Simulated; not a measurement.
Results of a calculation; reference values are marked as such.
All-electron atom: Zn in [Ar] 3d(3/2: 4, 5/2: 5) 4s2 4p(1/2: 1, 3/2: 0) (not the ground configuration).

Code: a radial shooting solver on a logarithmic mesh with Libxc functionals. Model: Dirac Kohn-Sham, BLYP, spin-unpolarised, spherical densities, finite nucleus; Fermi nuclear charge, rms radius 3.9283 fm.

Energy parts (eV):
total: -48871.938
kinetic: 49784.082
electron-nucleus: -117658.481
Hartree: 20949.673
exchange-correlation: -1947.213

Orbitals (lengths in bohr, moments of r in powers of bohr; <r^-3> diverges for s and p1/2):
orbital	occ.	eigenvalue (eV)	<r^-3>	<r>	small-component weight
1s1/2	2	-9534.781	-	0.05030	1.17e-02
2s1/2	2	-1167.854	-	0.2260	2.24e-03
2p1/2	2	-1029.806	-	0.1959	2.23e-03
2p3/2	4	-1005.920	769.7	0.1993	2.19e-03
3s1/2	2	-137.7908	-	0.6775	5.04e-04
3p1/2	2	-93.9995	-	0.7001	4.56e-04
3p3/2	4	-90.8777	101.3	0.7106	4.46e-04
3d3/2	4	-18.2358	10.39	0.8440	3.16e-04
3d5/2	5	-17.8489	10.12	0.8501	3.13e-04
4s1/2	2	-8.5581	-	2.402	4.90e-05
4p1/2	1	-2.5597	-	3.457	2.38e-05
4p3/2	0	-2.4534	3.458	3.525	2.29e-05

The highest occupied level is 4p1/2 at -2.560 eV. The density falls to 0.001 e/bohr^3 at r = 4.46 bohr. The electron density at the nucleus is 2.51e+04 e/bohr^3. Summed over all electrons, <r^2> = 41.41 bohr^2, which gives a Langevin (diamagnetic) susceptibility term of -32.8 x 10^-6 cm^3/mol.

The run behind this took 0.15 s (wall time) on one thread (processor not recorded).
